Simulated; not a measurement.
A set of 12 reactions (atomization), with CCSD(T)/CBS values in kJ/mol:

```json
{"reaction": "`CCCCCBr` → Br• + 5 C• + 11 H•", "ΔE": "6551.5"}
{"reaction": "`CCC(O)F` → 3 C• + F• + 7 H• + O•", "ΔE": "4708.4"}
{"reaction": "`COB(C)N` → B• + 2 C• + 8 H• + N• + O•", "ΔE": "5155.0"}
{"reaction": "`O[Si](F)(F)O[SiH3]` → 2 F• + 4 H• + 2 O• + 2 Si•", "ΔE": "4088.6"}
{"reaction": "`[F][Sn-]1[O]C=CC=[O+]1` → 3 C• + F• + 3 H• + 2 O• + Sn•", "ΔE": "4409.6"}
{"reaction": "`CC1=CC(C)=[O+][Zn-]([OH])[O]1` → 5 C• + 8 H• + 3 O• + Zn (atom)", "ΔE": "7079.5"}
{"reaction": "`O=COc1ccccc1` → 7 C• + 6 H• + 2 O•", "ΔE": "7245.6"}
{"reaction": "`FC(F)(F)OC(F)(F)C(F)(F)F` → 3 C• + 8 F• + O•", "ΔE": "5061.1"}
{"reaction": "`[CH3][In]([F])[SH]` → C• + F• + 4 H• + In• + S•", "ΔE": "2587.2"}
{"reaction": "`FB(F)[CH]1[O][GeH2]1` → B• + C• + 2 F• + Ge• + 3 H• + O•", "ΔE": "3539.0"}
{"reaction": "`[CH3][Al]([F])[N]=C=O` → Al• + 2 C• + F• + 3 H• + N• + O•", "ΔE": "3967.6"}
{"reaction": "`[CH2]C[SiH2]O`• → 2 C• + 7 H• + O• + Si•", "ΔE": "3996.4"}
```

Gas-phase electronic energies from the program, PBE0-D4/def2-TZVP geometries. CBS: MP2 limit from def2 TZ/QZ plus the TZ coupled-cluster correction, frozen cores. This one scheme is used for every species, atoms too. For atomizations the MP2-based limit and the directly extrapolated one differ by several kJ/mol either way, and by 10 to 25 for some Ge, Se and Sn compounds, so smaller differences from it don't rank the levels. DFT in def2-TZVPP. B3LYP here is the variant with VWN-RPA as its local correlation; programs differ in this. Open shells (•) are unrestricted, without spin–orbit coupling. Spin–orbit coupling would lower the free atoms: a little for Al, B, C, F, O, S, Si; clearly for Br, Ge; strongly for In, Sn. Elements past krypton have def2 core potentials. For Br, Ge, In, Sn outer-core shells are correlated without core-valence functions, so the limit isn't a true one: a few kJ/mol of doubt a bond, and 10 to 20 or more in all where bonds break to atoms. Scalar relativity is left out up to krypton. Each species was taken in one conformer, which may not be the lowest.

(1) Give the mean, mean absolute and largest difference (level minus CCSD(T)/CBS, kJ/mol) for: LDA (SPW92), PBE-D4, BLYP-D4, r2SCAN-D4, B3LYP-D4, r2SCANh-D4, BHLYP-D4, CAM-B3LYP-D4, ωB97X-V, B2PLYP, revPBE, r2SCANh, MP2/def2-TZVPP, MP2/CBS(def2). (Estimate.)

The largest T1 diagnostic in the set is 0.019, for `[F][Sn-]1[O]C=CC=[O+]1` (customary mark 0.02).

CCSD(T)/CBS is a level of theory with its own doubt, and the functionals carry their triple-zeta basis error, so these figures describe this set and don't rank the functionals.

Results:

(1) Computed: 
| level | mean | mean absolute | largest |
| --- | --- | --- | --- |
| LDA (SPW92) | 798.5 | 798.5 | 1328.6 |
| PBE-D4 | 140.1 | 146.2 | 345.6 |
| BLYP-D4 | 4.0 | 38.5 | 80.1 |
| r2SCAN-D4 | 28.9 | 35.6 | 92.8 |
| B3LYP-D4 | -13.9 | 26.3 | -66.9 |
| r2SCANh-D4 | -14.1 | 18.8 | -68.1 |
| BHLYP-D4 | -191.3 | 191.3 | -387.8 |
| CAM-B3LYP-D4 | 22.0 | 28.2 | 59.2 |
| ωB97X-V | 9.1 | 13.6 | 46.2 |
| B2PLYP | -50.3 | 50.3 | -78.0 |
| revPBE | -85.9 | 85.9 | -214.9 |
| r2SCANh | -21.0 | 23.8 | -73.9 |
| MP2/def2-TZVPP | 5.3 | 49.0 | 152.4 |
| MP2/CBS(def2) | 135.8 | 135.8 | 309.3 |

Wall times of runs on species here (8 to 17 atoms): BLYP-D4/def2-TZVPP single point (12 runs), 0.9 to 8.5 s each on 2 to 4 threads, plus one NVIDIA H100 GPU for 4 of the runs; PBE0-D4/def2-TZVPP single point (12 runs), 1.3 to 8.5 s each on 2 to 4 threads, plus one NVIDIA H100 GPU for 4 of the runs; CAM-B3LYP-D4/def2-TZVPP single point (12 runs), 1.6 to 13 s each on 2 to 4 threads, plus one NVIDIA H100 GPU for 4 of the runs; B3LYP-D4/def2-TZVPP single point (12 runs), 2 to 14 s each on 2 to 4 threads, plus one NVIDIA H100 GPU for 4 of the runs; PBE0-D4/def2-TZVP relaxation (12 runs), 8 s to 2.1 min each on 2 to 4 threads, plus one NVIDIA H100 GPU for 4 of the runs; PBE0-D4/def2-TZVP vibrational analysis (10 runs), 68 s to 3.6 min each on 2 to 4 threads, plus one NVIDIA H100 GPU for 2 of the runs. They ran on various AMD EPYC, Arm Neoverse and Intel Xeon processors. The hosts and some GPUs were shared, and the program was a development build.
